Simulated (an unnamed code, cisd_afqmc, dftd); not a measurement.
System: C$_{4}$H$_{2}$, charge 0, singlet. C4H2 (SMILES C#CC#C).
B3LYP-D3(BJ)/def2-TZVP minimum from the unnamed code:
```xyz
6

C      0.0000     0.0000    -1.8866
C      0.0000     0.0000    -0.6818
C      0.0000     0.0000     0.6818
C      0.0000     0.0000     1.8866
H      0.0000     0.0000    -2.9488
H      0.0000     0.0000     2.9488
```

Wanted: enthalpy of formation at 298 K (by atomisation, with harmonic B3LYP-D3(BJ) thermal terms and the atoms' measured values of the G2/97 table; no spin-orbit terms), in kJ/mol. Open shells are spin-unrestricted; no spin-orbit coupling. Cores are frozen in correlated methods. Rows without X2C or -DK are non-relativistic. AFQMC is phaseless with a CISD trial state; ± is one standard error, without the phaseless bias. Outlying blocks are dropped, and bars are widened where a walk drifts. Over all cases where full CI ran beside it in this data, AFQMC minus full CI had a median of +0.1 mEh and passed +0.4 mEh in a tenth of the cases. CBS(X,Y): correlation extrapolated as X^-3, Hartree-Fock from the larger set (Q,5: extrapolated as (X+1)exp(-9√X)). A bracket is a step between two methods taken in the basis named. Functionals run without relativity, which enters their misses. 'core' is core correlation in cc-pwCVTZ, 'X2C' scalar relativity in cc-pVTZ-DK, both at CCSD(T). Where a partner has so few electrons that a lower coupled-cluster level is exact, that level stands in. The restricted determinant of C4H2 (C#CC#C, singlet) is unstable towards broken spin symmetry in at least one set run.

Measured: 110.0 kcal/mol, 460.4 kJ/mol (Active Thermochemical Tables 1.112 (ions: stationary electron), as tabulated in the package chemicals); atomic spin-orbit terms, which the calculations lack, would raise the computed values.

```tsv
level	program	enthalpy of formation at 298 K (kJ/mol)	error against that value
r2SCAN-D4/def2-TZVPD	unnamed code + dftd4	451.0	-9.4
B3LYP-D3(BJ)/def2-TZVPD	unnamed code + dftd3	456.1	-4.3
CAM-B3LYP-D4/def2-TZVPD	unnamed code + dftd4	467.1	6.7
MP2/cc-pVQZ	unnamed code	391.4	-69.0
MP2/cc-pV5Z	unnamed code	374.7	-85.7
MP2/CBS(cc-pVTZ,cc-pVQZ)	unnamed code	359.1	-101.3
CCSD/cc-pVDZ	unnamed code	786.6	326.2
CCSD/cc-pVTZ	unnamed code	630.5	170.1
CCSD/cc-pVQZ	unnamed code	585.1	124.7
CCSD/cc-pV5Z	unnamed code	571.9	111.5
CCSD/CBS(cc-pVTZ,cc-pVQZ)	unnamed code	556.1	95.7
AFQMC/CISD/cc-pVTZ	cisd_afqmc	556.8 ± 1.2	96.4
CCSD(T)/CBS(cc-pVQZ,cc-pV5Z) + [AFQMC/CISD - CCSD(T)]/cc-pVTZ + core + X2C	unnamed code + cisd_afqmc	461.4 ± 1.2	1.0
CCSD(T)/CBS(cc-pVQZ,cc-pV5Z) + [CCSDT(Q) - CCSD(T)]/cc-pVDZ + core + X2C	unnamed code	459.4	-1.0
```
